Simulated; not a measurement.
Sn₂O₄. Charge 0, multiplicity 1. Geometry r2SCAN-D4/def2-SVP, basis def2-TZVP.

Cartesian coordinates in Å:
```
Sn 1.417 0.619 -0.241
Sn -1.417 -0.619 0.241
O 0.111 0.348 1.546
O -0.111 -0.348 -1.546
O -0.504 1.384 0.594
O 0.504 -1.384 -0.594
```

```json
{"run": "A", "HOMO (eV)": "-8.31", "LUMO (eV)": "-1.07"}
{"run": "B", "HOMO (eV)": "-5.62", "LUMO (eV)": "-2.51"}
{"run": "C", "HOMO (eV)": "-5.27", "LUMO (eV)": "-2.68"}
{"run": "D", "HOMO (eV)": "-6.85", "LUMO (eV)": "-1.90"}
```

In the def2 sets Sn takes a core potential; there is no spin–orbit coupling. The structure holds 2 bonds between oxygen atoms, so isomers without such links may lie far lower. Another isomer (singlet) lies 0.41 eV lower at PBE0-D4/def2-TZVP; other spin states weren't run for this one.

Task: The runs used CAM-B3LYP, PBE, PBE0, r2SCAN. Estimate which is which.

Result: A CAM-B3LYP (range-separated); B r2SCAN (0 % exact exchange); C PBE (0 % exact exchange); D PBE0 (25 % exact exchange). Exact exchange lowers occupied and raises empty levels; among semilocal functionals meta-GGAs tend to open the gap a little, and such runs are hard to tell apart. The gap grows from 2.60 eV (PBE) to 7.24 eV (CAM-B3LYP). The restricted singlet is unstable towards broken spin symmetry in Hartree–Fock (as tested in another run); at CAM-B3LYP-D4/def2-TZVP, r2SCAN-D4/def2-TZVP, PBE-D4/def2-TZVP, PBE0-D4/def2-TZVP this wasn't settled.

Wall time of the runs with 6 atoms in the input: PBE-D4/def2-TZVP single point, 2.5 s; PBE0-D4/def2-TZVP single point, 3.1 s; CAM-B3LYP-D4/def2-TZVP single point, 3.6 s; r2SCAN-D4/def2-TZVP single point, 4.2 s. They ran on 4 threads of Arm Neoverse V2. Each time covers all that its run computed. The hosts were shared, so the times are rough. The program was a development build.
